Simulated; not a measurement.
`C[SiH]([AlH2])[GaH2]`. Total charge 0; spin multiplicity 1.

```csv
atom,x (Å),y (Å),z (Å)
C1,-1.357,1.303,0.105
Si2,-0.352,-0.289,0.294
Al3,1.772,0.002,1.472
Ga4,0.125,-1.362,-1.803
H5,-2.305,1.111,-0.402
H6,-1.575,1.750,1.077
H7,-0.801,2.034,-0.486
H8,-1.130,-1.293,1.090
H9,2.576,-1.266,1.997
H10,2.410,1.447,1.677
H11,0.012,-0.582,-3.169
H12,0.624,-2.856,-1.851
```

Question: List the harmonic frequencies (cm⁻¹, unscaled) at PBE0-D4/def2-TZVP. (Best estimate.)

Answer: the program gave: 65, 73, 91, 121, 141, 151, 302, 349, 383, 416, 477, 564, 612, 639, 697, 743, 774, 806, 886, 1273, 1451, 1456, 1894, 1910, 1930, 1944, 2150, 3053, 3139, 3139.

Question: Is this a minimum?

Answer: Yes, all 30 modes are real.

Question: Give the ideal-gas thermochemistry at 298.15 K and 1 bar (rigid rotor, harmonic oscillator; point group C1, symmetry number 1).

Answer: Zero-point energy 189.2 kJ/mol; H(298) − E = 217.2 kJ/mol; entropy 409.6 J/(mol·K), of which translation 170.9, rotation 120.2, vibration 118.5; G(298) − E = 95.1 kJ/mol. Modes under 100 cm⁻¹ are hindered rotations or soft bends, so the harmonic entropy is rough.

Question: And at 400, 500, 600, 800 and 1000 K?

Answer: 
| T (K) | H − E (kJ/mol) | S (J/mol/K) | G − E (kJ/mol) |
| --- | --- | --- | --- |
| 400 | 232.9 | 454.5 | 51.1 |
| 500 | 250.1 | 492.8 | 3.7 |
| 600 | 268.8 | 526.9 | -47.4 |
| 800 | 309.8 | 585.7 | -158.8 |
| 1000 | 354.4 | 635.4 | -281.0 |

Question: Rotational constants (cm⁻¹)?

Answer: 0.1044, 0.04465, 0.03356.

Wall-clock times of runs on this molecule (12 atoms): PBE0-D4/def2-TZVP relaxation, 84 s; PBE0-D4/def2-TZVP vibrational analysis, 3.1 min. They ran on 4 threads of Arm Neoverse V2. The hosts were shared with other jobs. The program was a development build.
